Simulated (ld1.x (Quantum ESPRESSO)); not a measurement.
**curium (Cm), TM: configuration errors across variants**

| Property | Result |
| --- | --- |
| Element | curium (Cm) |
| Generator | ld1.x (Quantum ESPRESSO) 7.5 |
| Type | norm-conserving Troullier–Martins (Kleinman–Bylander form) |
| Functional | PBE |
| Relativity | fully relativistic |
| Frozen core | [Rn] |
| Valence charge | 10 |
| Reference configuration | 5f7 6d1 7s0 7p0 (charge +2) |
| Partial waves | 7s (bound, empty): rc 2.90 bohr; 7p (bound, empty): rc 4.20 bohr; 6d (bound): rc 3.80 bohr; 5f (bound): rc 1.25 bohr |
| Local potential | all-electron potential smoothed inside 2.00 bohr (lloc = -1) |
| Core correction | none |

Open shells are filled in proportion to 2j + 1 (rel_dist='average').

All-electron excitation energies from the reference (eV): (1) 5f7 6d1 7s2 7p0 -19.988; (2) 5f7 6d1 7s1 7p0 -12.835; (3) 5f7 6d0 7s0 7p0 18.715; (4) 5f8 6d1 7s0 7p0 -14.172; (5) 5f7 6d1.5 7s1.5 7p0 -18.721; (6) 5f8 6d0 7s1 7p0 -16.725; (7) 5f6 6d1 7s2 7p0 -7.701.

1 further variants failed, have other tests or another functional or relativity, and are left out.

A true bound ghost makes a file unfit for plane-wave use even where its test errors are small: the radial tests pick states by their node count and pass the ghost by.

Errors AE − PS in meV (a dash: test not solved or not reliable):

```tsv
change	(1)	(2)	(3)	(4)	(5)	(6)	(7)	bound ghosts
base	+403	+149	+141	-402	+357	-234	-243	s, p3/2, p1/2
local potential the p channel	+363	+135	+102	-994	+297	-667	-624	none
wave 7p (bound): rc 4.20 bohr becomes 7p (bound): rc 5.72 bohr	+403	+149	+141	-402	+357	-234	-243	s, p3/2, p1/2
local potential all-electron potential smoothed inside 3.50 bohr (lloc = -1)	+372	+140	–	-939	+317	-658	–	none
wave 6d (bound): rc 3.80 bohr becomes 6d (bound): rc 3.56 bohr	+407	+151	+129	-395	+359	-218	-239	s, p3/2, p1/2
```

(1) Give the same row for: all radii scaled by about 1.15 (s 3.34, p 4.82, d 4.36, f 1.44 bohr); local potential all-electron potential smoothed inside 2.30 bohr (lloc = -1).

Results:

(1) +378, +141, +181, -452, +339, -317, -303; bound ghosts: s, p3/2, p1/2.

Timing: 6 timed runs behind this took 3.6 to 5.2 s of wall time each (median 3.7 s), on one thread (processor not recorded).
